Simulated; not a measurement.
Consider the formal exchange of groups at a C–C bond: `CCB(N)O` + `[SiH3][SiH]1BO1` → `C[Si]1([SiH3])BO1` + `CB(N)O`.

Gas-phase electronic energies from the program, PBE0-D4/def2-TZVP geometries. CCSD(T)/CBS is the MP2 limit (def2-TZVPP, def2-QZVPP) plus CCSD(T) − MP2 in def2-TZVPP, frozen cores. This one scheme is used for every species. DFT in def2-TZVPP. B3LYP here is the variant with VWN-RPA as its local correlation; programs differ in this. One conformer a species, not always the lowest.

`CCB(N)O`:

Z-matrix (Å, degrees):
```
C
C 1 1.527
H 1 1.094 2 111.3
H 1 1.093 2 111.8 3 120.2
H 1 1.092 2 110.9 3 -119.2
B 2 1.578 1 114.1 3 63.5
H 2 1.096 1 110.1 3 -61.6
H 2 1.098 1 109.0 3 -176.8
O 6 1.377 2 117.2 1 43.2
N 6 1.410 2 121.2 1 -137.6
H 9 0.959 6 114.4 2 179.4
H 10 1.004 6 121.7 2 1.3
H 10 1.005 6 124.9 2 -177.5
```

`[SiH3][SiH]1BO1`:

Z-matrix (Å, degrees):
```
Si
Si 1 2.331
H 1 1.488 2 108.5
H 1 1.486 2 109.2 3 119.1
H 1 1.488 2 111.6 3 -119.8
B 2 1.908 1 125.2 3 -123.3
O 2 1.769 1 112.1 3 -169.7
H 2 1.487 1 113.3 3 65.3
H 6 1.189 2 165.0 1 96.1
```

`C[Si]1([SiH3])BO1`:

Z-matrix (Å, degrees):
```
C
Si 1 1.867
H 1 1.092 2 110.9
H 1 1.094 2 109.9 3 119.6
H 1 1.093 2 111.0 3 -121.1
Si 2 2.335 1 113.6 3 175.4
B 2 1.906 1 123.3 3 2.4
O 2 1.765 1 111.8 3 49.1
H 6 1.486 2 109.8 1 -173.7
H 6 1.489 2 111.6 1 -52.5
H 6 1.489 2 109.1 1 66.9
H 7 1.191 2 166.2 1 -89.9
```

`CB(N)O`:

Z-matrix (Å, degrees):
```
C
B 1 1.579
H 1 1.095 2 110.9
H 1 1.092 2 113.4 3 120.9
H 1 1.095 2 110.9 3 -118.2
N 2 1.404 1 122.1 3 -120.8
O 2 1.379 1 121.6 3 59.2
H 6 1.005 2 122.2 1 180.0
H 6 1.002 2 123.1 1 -0.0
H 7 0.957 2 112.7 1 0.0
```

Is it downhill or uphill in electronic energy at CCSD(T)/CBS, and by how much? (Estimate.)

Computed: Downhill: ΔE = -61.8 kJ/mol.

What do these levels give: r2SCAN-D4, PBE0-D4, B3LYP-D4, ωB97M-V, B2PLYP, PBE, r2SCAN, PBE0, HF/def2-QZVPP, MP2/def2-QZVPP, HF/CBS(def2), CCSD/CBS(def2)? (Best estimate.)

The program gave: r2SCAN-D4 -66.4, PBE0-D4 -64.0, B3LYP-D4 -62.8, ωB97M-V -63.9, B2PLYP -61.8, PBE -63.0, r2SCAN -66.2, PBE0 -63.0, HF/def2-QZVPP -56.0, MP2/def2-QZVPP -64.6, HF/CBS(def2) -56.0, CCSD/CBS(def2) -60.9 kJ/mol.

Largest T1 diagnostic among the species: 0.017.

In def2-TZVPP, CCSD(T) changes the Hartree–Fock value by −4.1 kJ/mol (the triples alone add −0.8 kJ/mol) and MP2 changes it by −7.7 kJ/mol.

Wall-clock times of runs on species here (9 to 13 atoms): PBE0-D4/def2-TZVPP single point (4 runs), 1.6 to 3.3 s each on 2 to 4 threads; r2SCAN-D4/def2-TZVPP single point (4 runs), 2.3 to 6 s each on 2 to 4 threads; wB97M-V/def2-TZVPP single point (4 runs), 5.5 to 13 s each on 2 to 4 threads; MP2/def2-QZVPP single point (3 runs), 16 to 21 s each on 2 to 4 threads; CCSD(T)/def2-QZVPP single point, 39 s on one NVIDIA H100 GPU, with 2 threads; PBE0-D4/def2-TZVP vibrational analysis (3 runs), 97 s to 2.7 min each on 2 to 4 threads. The processor was Arm Neoverse V2 (where recorded). Some hosts and some GPUs were shared with other jobs. The program was a development build.
